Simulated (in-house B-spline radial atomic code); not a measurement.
Spin-orbit splittings of orbital energies (j = l + 1/2 less j = l - 1/2) and ratios of mean radii (lower j over upper j) along the 15-electron series, configuration [Ne] 3s2 3p3. Computed with a B-spline radial code for spherical atoms: Dirac-Hartree-Fock, average of the configuration, finite nuclei.

For ions that NIST doesn't list, the configuration is carried over from the isoelectronic series.

| ion | Z | splitting of 3p (eV) | radius ratio of 3p | splitting of 2p (eV) | radius ratio of 2p |
| --- | --- | --- | --- | --- | --- |
| Ds95+ | 110 | 2733.44 | 0.83351 | 9986.83 | 0.71896 |
| Rg96+ | 111 | ? | ? | ? | ? |
| Cn97+ | 112 | 3030.88 | 0.8245 | 11061.2 | 0.70481 |
| Fl99+ | 114 | 3360.67 | 0.81498 | 12253.7 | 0.68996 |
| Mc100+ | 115 | ? | ? | ? | ? |
| Lv101+ | 116 | 3727.08 | 0.80491 | 13580.4 | 0.67437 |
| Ts102+ | 117 | 3925.5 | 0.79966 | 14299.8 | 0.66627 |
| Og103+ | 118 | 4134.93 | 0.79425 | 15060 | 0.65797 |

Fill in the row of Rg96+.

splitting of 3p (eV): 2878.38; radius ratio of 3p: 0.82906; splitting of 2p (eV): 10510.2; radius ratio of 2p: 0.71197.

Fill in the row of Mc100+.

splitting of 3p (eV): 3539.08; radius ratio of 3p: 0.81002; splitting of 2p (eV): 12899.3; radius ratio of 2p: 0.68226.

With what power of Z does the column «splitting of 2p (eV)» change over this range?

A fit of the logarithm of its size against log Z from Z = 110 to 118 has slope 5.85. An unscreened hydrogenic electron would give 4 at low Z; screening makes the apparent power larger near the neutral end, and relativity raises it again at high Z.

Run times: 8 timed runs behind this took 0.35 to 0.71 s of wall time each (median 0.45 s), on one thread (processor not recorded).
